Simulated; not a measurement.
Problem. Name a neutral molecule of B, C, F, Te and H with HOMO energy (ωB97M-V/def2-TZVPP) between -8.75 and -8.45 eV and zero-point energy (PBE0-D4/def2-TZVP) between 83 and 99 kJ/mol (PBE0-D4/def2-TZVP geometry).

Solution. `FB1C[Te]1` (-8.62 eV, 85.1 kJ/mol). Other molecules can fit too; these were computed, each in one conformer that needn't be the lowest.

Wall-clock time of a run on this molecule: PBE0-D4/def2-TZVP vibrational analysis, 82 s. It ran on 2 threads of Arm Neoverse V1. Shared host; development build.
